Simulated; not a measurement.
One start relaxed at several levels (unnamed code in def2-TZVP with def2 ECPs; PBE unrestricted, r2SCAN unrestricted, B3LYP (VWN5) unrestricted, PBE0 unrestricted): W(O)F4, multiplicity 1.

```xyz
6

W      0.1065    -0.0666     0.1131
O      1.2565    -0.6998     1.1296
F     -1.1374     0.6792    -1.0580
F      0.0347     1.6640     0.8019
F      1.0487    -0.3196    -1.4676
F     -1.3091    -1.2572     0.4811
```
Charge 0, spin multiplicity 1.

Bonds are judged by distance (1.2 times the sum of covalent radii, 1.32 for bridging hydrogen, 1.5 where pieces are held stiffly; atoms across a flat four-ring of two O, N, S or halogen bridges, and doubly bridged s-block atoms, are not joined).

| level | first stationary point | lowering from it (kcal/mol) | final structure | point group | F–W bonds (Å) | O–W bonds (Å) | lowest mode (cm⁻¹) | rough cost (core-s, shared machine) |
|---|---|---|---|---|---|---|---|---|
| PBE | minimum | 0.0 | same bonds, trigonal bipyramidal, trans F/O | C3v | 1.846 to 1.939 | 1.723 | 85 | 100 |
| r2SCAN | minimum | 0.0 | same bonds, trigonal bipyramidal, trans F/O | C3v | 1.832 to 1.924 | 1.710 | 86 | 300 |
| B3LYP (VWN5) | minimum | 0.0 | same bonds, trigonal bipyramidal, trans F/O | C3v | 1.838 to 1.929 | 1.708 | 91 | 300 |
| PBE0 | minimum | 0.0 | same bonds, trigonal bipyramidal, trans F/O | C3v | ? | ? | 90 | 300 |

Estimate the withheld PBE0 entries.


- PBE0, F–W bonds (Å): 1.825 to 1.918
- PBE0, O–W bonds (Å): 1.697

No other multiplicity that converged ends lower. At the end point <S²> = 0.00. Spin–orbit coupling is left out, which matters for heavy atoms. The C3v trigonal bipyramid is the local minimum reached from this start; gas-phase WOF4 is known to be square pyramidal (C4v, O at the apex), a shape none of these four runs reached.
